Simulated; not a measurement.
All-electron atom: Ds5+ in [Rn] 5f14 6d5.

Calculated with a radial shooting solver on a logarithmic mesh with Libxc functionals: scalar-relativistic Kohn-Sham, PBEsol, spin-polarised, spherical densities, finite nucleus; open shells are filled with parallel spins first (spin-orbit coupling, left out, can overturn this in heavy ions); Fermi nuclear charge, rms radius 6.05 fm (estimated from 0.836 A^(1/3) + 0.57 fm).

Energy parts (eV):
total: -1215226.44
kinetic: 1583073.12
electron-nucleus: -3210081.70
Hartree: 429401.62
exchange-correlation: -17619.48

Orbitals (lengths in bohr, moments of r in powers of bohr; <r^-3> diverges for s and p1/2; r(90%) holds 90 % of the orbital's charge):
| orbital | occ. | eigenvalue (eV) | <r^4> | <1/r> | r(90%) | <r^-3> |
|---|---|---|---|---|---|---|
| 1s up | 1 | -182923.9 | 6.996e-08 | 178.4 | 0.0193 | - |
| 1s down | 1 | -182923.9 | 6.996e-08 | 178.4 | 0.0193 | - |
| 2s up | 1 | -36949.11 | 8.625e-06 | 42.15 | 0.0674 | - |
| 2s down | 1 | -36948.91 | 8.625e-06 | 42.15 | 0.0674 | - |
| 2p up | 3 | -28147.10 | 0.00001010 | 30.60 | 0.0700 | 106300 |
| 2p down | 3 | -28146.91 | 0.00001010 | 30.60 | 0.0700 | 106300 |
| 3s up | 1 | -9891.176 | 0.0003062 | 15.09 | 0.164 | - |
| 3s down | 1 | -9891.088 | 0.0003062 | 15.09 | 0.164 | - |
| 3p up | 3 | -7536.216 | 0.0004422 | 11.96 | 0.180 | 27760 |
| 3p down | 3 | -7536.127 | 0.0004422 | 11.96 | 0.180 | 27760 |
| 3d up | 5 | -6047.797 | 0.0003551 | 10.80 | 0.171 | 2504 |
| 3d down | 5 | -6047.647 | 0.0003551 | 10.80 | 0.171 | 2504 |
| 4s up | 1 | -2833.128 | 0.005741 | 6.606 | 0.339 | - |
| 4s down | 1 | -2832.954 | 0.005741 | 6.606 | 0.339 | - |
| 4p up | 3 | -2070.429 | 0.009143 | 5.423 | 0.381 | 7990 |
| 4p down | 3 | -2070.271 | 0.009142 | 5.422 | 0.381 | 7990 |
| 4d up | 5 | -1503.901 | 0.01113 | 4.857 | 0.402 | 678.0 |
| 4d down | 5 | -1503.714 | 0.01113 | 4.857 | 0.402 | 678.0 |
| 4f up | 7 | -969.6057 | 0.01027 | 4.502 | 0.396 | 158.9 |
| 4f down | 7 | -969.4268 | 0.01026 | 4.503 | 0.396 | 158.9 |
| 5s up | 1 | -761.6242 | 0.08441 | 3.122 | 0.660 | - |
| 5s down | 1 | -761.2246 | 0.08443 | 3.122 | 0.661 | - |
| 5p up | 3 | -509.0207 | 0.1527 | 2.569 | 0.767 | 2250 |
| 5p down | 3 | -508.6655 | 0.1526 | 2.568 | 0.767 | 2249 |
| 5d up | 5 | -304.7478 | 0.2674 | 2.187 | 0.885 | 167.0 |
| 5d down | 5 | -304.3834 | 0.2660 | 2.188 | 0.884 | 167.0 |
| 5f up | 7 | -117.6457 | 0.7326 | 1.731 | 1.14 | 27.30 |
| 5f down | 7 | -116.8922 | 0.7019 | 1.740 | 1.13 | 27.57 |
| 6s up | 1 | -180.2214 | 1.552 | 1.398 | 1.37 | - |
| 6s down | 1 | -178.5726 | 1.505 | 1.410 | 1.36 | - |
| 6p up | 3 | -114.1981 | 3.746 | 1.085 | 1.71 | 434.8 |
| 6p down | 3 | -111.1567 | 3.618 | 1.099 | 1.69 | 450.4 |
| 6d up | 5 | -62.9155 | 12.04 | 0.7975 | 2.30 | 21.97 |
| 6d down | 0 | -58.8532 | 12.35 | 0.8013 | 2.32 | 22.47 |

The highest occupied level is 6d up at -62.916 eV. The spin density at the nucleus is -234.5 e/bohr^3 (1s -1.8, 2s -16.0, 3s 5.4, 4s 8.8, 5s 0.5, 6s -231.3).

The run behind this took 0.35 s (wall time) on one thread (processor not recorded).
